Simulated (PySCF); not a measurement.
Geometry (Å), X unknown:
| atom | x | y | z |
| --- | --- | --- | --- |
| X1 | 0.01 | -0.01 | 0.09 |
| H2 | 0.00 | -0.01 | 1.79 |
| C3 | 0.01 | -0.01 | -1.90 |
| O4 | 0.01 | -0.01 | -3.04 |
| C5 | 1.98 | 0.01 | 0.29 |
| O6 | 3.11 | 0.02 | 0.46 |
| C7 | -1.96 | -0.03 | 0.27 |
| O8 | -3.09 | -0.04 | 0.44 |
| C9 | -0.01 | 1.96 | 0.31 |
| O10 | -0.02 | 3.08 | 0.51 |
| C11 | 0.03 | -1.98 | 0.31 |
| O12 | 0.04 | -3.10 | 0.51 |

Total charge 0, multiplicity 1, PBE0-D3(BJ)/def2-SVP geometry.

GIAO shieldings of the other atoms, PBE0, x2c-TZVPall-2c with free s on X and pcSseg-1 elsewhere, two-component X2C with screened spin–orbit coupling, gas phase (PySCF).

```csv
atoms,spin-free (ppm),with spin–orbit (ppm)
O4,-89.1,-88.5
O6/O8/O10/O12,-96.4,-95.7
C3,-31.5,-23.4
C5/C7/C9/C11,-34.2,-26.0
H2,35.70,36.66
```

The difference holds spin–orbit coupling.

What is X, and roughly what is its own shielding with spin–orbit coupling?

## Answers

X is technetium (Tc); σ = 1456 ppm at X1. The compound is TcH(CO)5, C₅HO₅Tc.

Timing: of two timed runs behind this (inputs of 12 atoms), the shorter took 1.9 min of wall time and the longer 7 min, on one thread of Intel Xeon Platinum 8488C. The hosts were shared, so the times are rough.
